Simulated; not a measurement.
Compare A (`C[C@H]1O[C@@H]1[SbH2]`) with its isomer B (`C[CH]1C[O][SbH]1`).

Calculated with an electronic-structure code (gas phase, PBE0-D4/def2-TZVP geometries, no zero-point term in ΔE). CCSD(T)/CBS is the MP2 limit (def2-TZVPP, def2-QZVPP) plus CCSD(T) − MP2 in def2-TZVPP, frozen cores. Functionals use def2-TZVPP. B3LYP here is the variant with VWN-RPA as its local correlation; programs differ in this. def2 core potentials past Kr. For Sb outer-core shells are correlated without core-valence functions, which leaves a few kJ/mol of doubt a bond.

Q: Which isomer does CCSD(T)/CBS put lower? Give the gap. (An estimate is asked.)

A: the program gave: B, by 113.2 kJ/mol.

Q: Give E(B) − E(A) in kJ/mol with B3LYP, CCSD/def2-TZVPP, HF/def2-TZVPP, MP2/def2-TZVPP, PBE-D4, r2SCAN-D4, ωB97M-V. (Estimate.)

A: the program gave: B3LYP -95.4, CCSD/def2-TZVPP -101.0, HF/def2-TZVPP -91.6, MP2/def2-TZVPP -109.3, PBE-D4 -95.1, r2SCAN-D4 -97.3, ωB97M-V -99.8. None reverses the order clearly.

Largest T1 diagnostic: 0.014.

In def2-TZVPP, CCSD(T) changes the Hartree–Fock value by −11.4 kJ/mol (the triples alone add −2.0 kJ/mol) and MP2 changes it by −17.7 kJ/mol. The D4 term adds −5.8 kJ/mol with B3LYP and −2.8 kJ/mol with PBE0; it sums over pairs of atoms, weighted by their polarisabilities, and B3LYP, whose exchange is more repulsive, gets the larger term.

Wall-clock times of runs on species here (12 atoms): PBE-D4/def2-TZVPP single point (2 runs), 2.1 to 3.1 s each; r2SCAN-D4/def2-TZVPP single point (2 runs), 3.1 to 6.5 s each; MP2/def2-QZVPP single point (2 runs), 20 to 29 s each; CCSD(T)/def2-TZVPP single point (2 runs), 1.7 to 6.9 min each. They ran on 4 threads of Arm Neoverse V2 or Intel Xeon 6975P-C. The hosts were shared, and the program was a development build.
